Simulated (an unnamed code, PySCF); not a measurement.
Complex: H2O (SMILES O) (first 3 atoms) with CHF3 (SMILES FC(F)F); geometry from B3LYP-D3(BJ)/def2-TZVP, rigid monomers moved along the line of their centres of mass till O1···H8 is 3.93 Å.
(charge 0, multiplicity 1):
```xyz
8

O      0.208    -0.057     0.033
H      0.331     0.773    -0.439
H      0.694    -0.718    -0.472
F      0.635     1.128     5.416
C      0.244    -0.102     5.038
F     -0.879    -0.406     5.710
F      1.199    -0.974     5.409
H      0.084    -0.141     3.962
```

Monomers are frozen at their geometry in the pair; levels with a basis set take the counterpoise correction.

Correlated levels freeze the cores. CBS: X⁻³ extrapolation of the correlation energy, Hartree–Fock from the larger set.

Codes used: unnamed code (Gaussian basis) for Hartree–Fock, density functionals and correlated methods; PySCF for the dispersion terms. Values without a source in brackets are computed.

PBE/def2-TZVPPD gives -3.9 kJ/mol for the interaction energy.

Question: Where do these levels fall relative to PBE: PBE-D3(BJ)/def2-TZVPPD, r2SCAN/def2-TZVPPD, PBE0/def2-TZVPPD, wB97M-V/def2-TZVPPD, MP2/CBS(aug-cc-pVDZ, aug-cc-pVTZ), MP2/CBS(aug-cc-pVDZ, aug-cc-pVTZ) + ΔCCSD(T)/aug-cc-pVDZ.

Answer: PBE-D3(BJ)/def2-TZVPPD -0.3; r2SCAN/def2-TZVPPD 0.0; PBE0/def2-TZVPPD -0.3; wB97M-V/def2-TZVPPD -0.5; MP2/CBS(aug-cc-pVDZ, aug-cc-pVTZ) -0.5; MP2/CBS(aug-cc-pVDZ, aug-cc-pVTZ) + ΔCCSD(T)/aug-cc-pVDZ -0.5 kJ/mol. At this precision r2SCAN is level with PBE and the other five lie below it; the widest gaps are to wB97M-V and to MP2/CBS with and without ΔCCSD(T).

The unnamed code is a quantum-chemistry and plane-wave program.
